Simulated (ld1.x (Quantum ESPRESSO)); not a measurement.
rhodium: TM pseudisation with PBEsol, scalar-relativistic reference atom.

```
Element                 : Rh (Z = 45)
Generator               : ld1.x (Quantum ESPRESSO) 7.5
Type                    : norm-conserving Troullier–Martins (Kleinman–Bylander form)
Functional              : PBEsol
Relativity              : scalar-relativistic
Frozen core             : [Ar] 3d10
Valence charge          : 17
Reference configuration : 4s2 4p6 4d8 5s0 5p0 (charge +1)
Partial waves           : 4s (bound): rc 1.25 bohr; 4d (bound): rc 1.70 bohr; 4p (bound): rc 0.40 bohr
Local potential         : the p channel
Core correction         : none
```

All-electron outer shells of the reference configuration (PBEsol, scalar-relativistic, ld1.x):

```json
{"shell": "3d", "level (eV)": "-308.18", "outermost node (bohr)": "–", "outermost maximum (bohr)": "0.29"}
{"shell": "4s", "level (eV)": "-90.11", "outermost node (bohr)": "0.47", "outermost maximum (bohr)": "0.88"}
{"shell": "4p", "level (eV)": "-58.09", "outermost node (bohr)": "0.47", "outermost maximum (bohr)": "0.94"}
{"shell": "4d", "level (eV)": "-13.59", "outermost node (bohr)": "0.46", "outermost maximum (bohr)": "1.15"}
{"shell": "5s", "level (eV)": "-10.74", "outermost node (bohr)": "1.19", "outermost maximum (bohr)": "2.51"}
{"shell": "5p", "level (eV)": "-6.08", "outermost node (bohr)": "1.34", "outermost maximum (bohr)": "3.18"}
```

Task: Does the generator finish with these settings?

Result: No. ld1.x (Quantum ESPRESSO) 7.5 stopped with "run_pseudo: Errors in PS-KS equation": the pseudo-atom solver did not find the valence states with the expected number of nodes, which is the usual sign of a ghost state. The 4p radius of 0.40 bohr lies inside the outermost node of the all-electron wave at 0.47 bohr. Before that it printed "Warning: n=2, l=1 expected 0 nodes, found 1".

Run time: the run behind this lasted 0.83 s of wall time on one thread (processor not recorded).
